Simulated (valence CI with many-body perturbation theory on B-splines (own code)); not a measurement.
**Level structure of Cm LXXXIII**

Method: valence CI with perturbative core correlation (CI+MBPT): four valence electrons over a frozen Dirac-Fock core [Ne], radial functions for each j: 11 s, 11 p, 9 d, 7 f, 5 g, 2 h, 1 i, with the one-electron correlation potential Σ1 (screened to all orders), the two-electron term Σ2, the three-electron term Σ3, Breit, model QED; selected single and double excitations, second order for the rest (own B-spline code, finite nucleus).

No measured spectrum was set against this ion. As an estimate, large intervals hold to a few tenths of a per cent, small ones and those within an open d or f shell to about a per cent.

Levels 46 to 77 of 77, with energies above the lowest level, (3s^2 3p1/2^2) J=0. "Leading %" is the weight of the configuration and term that name the level; weights of strongly mixed levels are sums over their largest components and can fall short. In the jj column 3d3/2^4 stands for four electrons in 3d with j = 3/2. Lifetimes count E1, E2, E3, M1 and M2 decay at the calculated energies, and are blank where another channel may lead or the interval is too uncertain; long ones can be off by a factor of two.

```csv
No.,Configuration,Term,J,E (eV),Leading %,Lifetime,g,Leading jj
46,3s2 3d2,3F,2,3281.4,37,12.1 fs,0.871,3s^2 3d3/2^2 (53 %)
47,3s2 3d2,3P,0,3316.3,38,11.0 fs,,3s^2 3d3/2^2 (60 %)
48,3s 3p2 3d,5D,4,3380.7,46,7.52 ps,1.366,3s 3p1/2 3p3/2 3d5/2 (99 %)
49,3s 3p2 3d,3P,2,3410.0,34,256 fs,1.342,3s 3p1/2 3p3/2 3d5/2 (97 %)
50,3s 3p2 3d,3G,5,3412.4,64,22.9 ps,1.247,3s 3p1/2 3p3/2 3d5/2 (100 %)
51,3s 3p 3d2,5G°,2,3419.1,27,819 fs,0.761,3s 3p1/2 3d3/2^2 (63 %)
52,3s 3p2 3d,3F,3,3422.5,38,554 fs,1.305,3s 3p1/2 3p3/2 3d5/2 (98 %)
53,3s 3p2 3d,3D,3,3437.3,60,260 fs,1.264,3s 3p1/2 3p3/2 3d5/2 (96 %)
54,3s 3p2 3d,3P,1,3440.6,33,518 fs,1.158,3s 3p1/2 3p3/2 3d5/2 (99 %)
55,3s 3p2 3d,3F,4,3443.3,42,405 fs,1.161,3s 3p1/2 3p3/2 3d5/2 (96 %)
56,3p3 3d,3P°,0,3444.8,46,281 fs,,3p1/2^2 3p3/2 3d3/2 (70 %)
57,3s 3p2 3d,1D,2,3448.4,34,168 fs,1.101,3s 3p1/2 3p3/2 3d5/2 (96 %)
58,3p3 3d,3F°,3,3450.7,12,423 fs,0.996,3s 3p1/2 3d3/2^2 (54 %)
59,3s 3p 3d2,5G°,2,3451.2,26,85.6 fs,0.784,3s 3p1/2 3d3/2^2 (52 %)
60,3p3 3d,3D°,1,3455.6,29,130 fs,1.022,3p1/2^2 3p3/2 3d3/2 (84 %)
61,3s 3p2 3d,3D,3,3456.8,37,58.8 fs,1.167,3s 3p1/2 3p3/2 3d5/2 (85 %)
62,3s 3p2 3d,3F,4,3460.2,53,97.8 fs,1.145,3s 3p1/2 3p3/2 3d5/2 (85 %)
63,3s 3p2 3d,3P,1,3463.8,32,133 fs,1.035,3s 3p1/2 3p3/2 3d5/2 (85 %)
64,3p3 3d,3F°,3,3473.2,14,37.9 fs,1.016,3p1/2^2 3p3/2 3d3/2 (52 %)
65,3s 3p2 3d,3D,2,3481.0,15,166 fs,1.166,3s 3p1/2 3p3/2 3d5/2 (72 %)
66,3s 3p2 3d,3S,1,3481.8,24,252 fs,1.214,3s 3p1/2 3p3/2 3d5/2 (91 %)
67,3s 3p2 3d,1F,3,3482.1,32,51.6 fs,1.109,3s 3p1/2 3p3/2 3d5/2 (82 %)
68,3s 3p2 3d,3P,0,3485.2,52,231 fs,,3s 3p1/2 3p3/2 3d5/2 (95 %)
69,3s 3p2 3d,3D,2,3497.1,33,31.5 fs,1.158,3s 3p1/2 3p3/2 3d5/2 (98 %)
70,3s 3p 3d2,3D°,1,3513.1,36,27.1 fs,0.696,3s 3p1/2 3d3/2^2 (97 %)
71,3s 3p 3d2,3P°,0,3513.7,36,24.0 fs,,3s 3p1/2 3d3/2^2 (71 %)
72,3s 3p 3d2,3P°,1,3523.7,25,25.0 fs,1.166,3s 3p1/2 3d3/2^2 (87 %)
73,3s 3p 3d2,3D°,2,3528.1,26,17.6 fs,1.112,3s 3p1/2 3d3/2^2 (84 %)
74,3s2 3d2,3F,3,3531.7,64,20.6 fs,1.063,3s^2 3d3/2 3d5/2 (64 %)
75,3s2 3d2,1G,4,3542.5,62,25.4 fs,1.049,3s^2 3d3/2 3d5/2 (81 %)
76,3s2 3d2,3P,2,3544.6,35,20.4 fs,1.152,3s^2 3d3/2 3d5/2 (69 %)
77,3s2 3d2,3P,1,3550.7,76,21.3 fs,1.459,3s^2 3d3/2 3d5/2 (76 %)
```

Timing: the calculation behind this took 3.8 min (wall time) on one thread of Arm Neoverse V1. The host was shared, so the time is rough.
